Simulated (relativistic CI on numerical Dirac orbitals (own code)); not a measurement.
Calculated levels, Og⁵⁰⁺

Method of calculation: Dirac-Coulomb-Breit CI, KLI orbitals optimised for each configuration, QED by a radiative potential, unscaled Slater integrals (own radial code, finite nucleus).

Configuration list (outside the closed core [Kr] 4d10 4f14): 5s²5p⁶, 5s²5p⁵5d, 5s²5p⁵5f, 5s5p⁶5d, 5s²5p⁵5g, 5s5p⁶5f, 5s²5p⁵6s, 5s5p⁶5g, 5p⁶5d², 5p⁵5d³, 5p⁵5d²5f, 5p⁵5d²5g, 5p⁵5d²6s. Double excitations out of closed p, d and f shells are left out; levels of such configurations are missing from the list, as are those of other unlisted configurations, and high levels can miss mixing partners.

```csv
No.,Configuration,Term,J,E (eV),%,Landé g,Lifetime (s),jj configuration (%)
1,5s²5p⁶,¹S,0,0.000,100,,,closed (100)
2,5s²5p⁵5d,³P°,0,181.043,100,,,5p3/2^3 5d3/2 (100)
3,5s²5p⁵5d,³P°,1,187.019,64,1.146,2.53e-11,5p3/2^3 5d3/2 (98)
4,5s²5p⁵5d,³F°,3,188.630,55,1.064,7.68e-03,5p3/2^3 5d3/2 (100)
5,5s²5p⁵5d,³D°,2,189.919,54,1.067,6.91e-03,5p3/2^3 5d3/2 (100)
6,5s²5p⁵5d,³F°,4,243.170,100,1.245,1.08e-06,5p3/2^3 5d5/2 (100)
7,5s²5p⁵5d,¹D°,2,245.639,47,1.202,8.25e-07,5p3/2^3 5d5/2 (100)
8,5s²5p⁵5d,³D°,3,250.751,70,1.230,7.86e-07,5p3/2^3 5d5/2 (100)
9,5s²5p⁵5d,¹P°,1,269.350,59,1.005,2.93e-13,5p3/2^3 5d5/2 (98)
10,5s²5p⁵5f,³D,1,481.937,100,0.495,4.63e-13,5p3/2^3 5f5/2 (100)
11,5s²5p⁵5f,³D,2,487.530,60,0.966,4.42e-13,5p3/2^3 5f5/2 (93)
12,5s²5p⁵5f,³G,4,487.774,55,1.033,4.16e-13,5p3/2^3 5f5/2 (100)
13,5s²5p⁵5f,³F,3,490.514,52,0.999,4.05e-13,5p3/2^3 5f5/2 (100)
14,5s²5p⁵5f,³G,5,501.552,100,1.195,6.04e-13,5p3/2^3 5f7/2 (100)
15,5s²5p⁵5f,¹F,3,504.527,45,1.132,6.15e-13,5p3/2^3 5f7/2 (100)
16,5s²5p⁵5f,³F,4,508.194,70,1.173,5.92e-13,5p3/2^3 5f7/2 (100)
17,5s²5p⁵5f,¹D,2,511.492,64,0.971,6.75e-13,5p3/2^3 5f7/2 (93)
18,5s²5p⁵5d,³F°,2,563.903,74,0.761,1.30e-09,5p1/2 5p3/2^4 5d3/2 (100)
19,5s²5p⁵5d,³D°,1,579.699,46,0.835,6.96e-14,5p1/2 5p3/2^4 5d3/2 (99)
20,5s²5p⁵6s,³P°,2,603.722,100,1.494,6.70e-10,5p3/2^3 6s (100)
21,5s²5p⁵6s,¹P°,1,607.001,66,1.159,9.48e-14,5p3/2^3 6s (99)
22,5s²5p⁵5d,³P°,2,623.288,47,1.282,1.11e-09,5p1/2 5p3/2^4 5d5/2 (100)
23,5s²5p⁵5d,³F°,3,625.088,43,1.105,1.18e-09,5p1/2 5p3/2^4 5d5/2 (100)
24,5s5p⁶5d,³D,1,703.067,100,0.494,6.42e-14,5s 5d3/2 (100)
25,5s5p⁶5d,³D,2,705.988,67,1.104,6.86e-14,5s 5d3/2 (99)
26,5s²5p⁵5g,³F°,2,733.033,100,0.663,7.99e-13,5p3/2^3 5g7/2 (100)
27,5s²5p⁵5g,³F°,3,736.921,73,0.996,8.20e-13,5p3/2^3 5g7/2 (65)
28,5s²5p⁵5g,³H°,5,736.983,55,1.019,7.65e-13,5p3/2^3 5g7/2 (100)
29,5s²5p⁵5g,³H°,6,738.500,100,1.163,8.81e-13,5p3/2^3 5g9/2 (100)
30,5s²5p⁵5g,³G°,4,740.642,60,1.013,7.55e-13,5p3/2^3 5g7/2 (91)
```

Energies count from the lowest computed level; ° marks odd parity; lifetimes are radiative, by E1, M1, E2, M2, E3 decay to levels of this space only; some are left blank where a channel outside the calculation adds to the decay or the decay crosses a small, uncertain gap. Filled j subshells are mostly left out of the jj labels.

The mean weight of the leading LS term, summed over parents, in these 30 levels is 71 %, and that of the leading jj configuration (from the same eigenvectors) 98 %, so jj coupling describes them better and the LS labels are nominal.

At this charge energies of transitions that change n are usually good to better than 1 %, and those within a shell (Δn = 0) to a few per cent.

LS names give the leading component of a level, which can be under half, so a name can repeat, a term be missing and a line seem to break the LS rules.

The run behind this needed 0.98 s on one thread of Intel Xeon 6975P-C (Granite Rapids). The host was shared, so the time is rough.
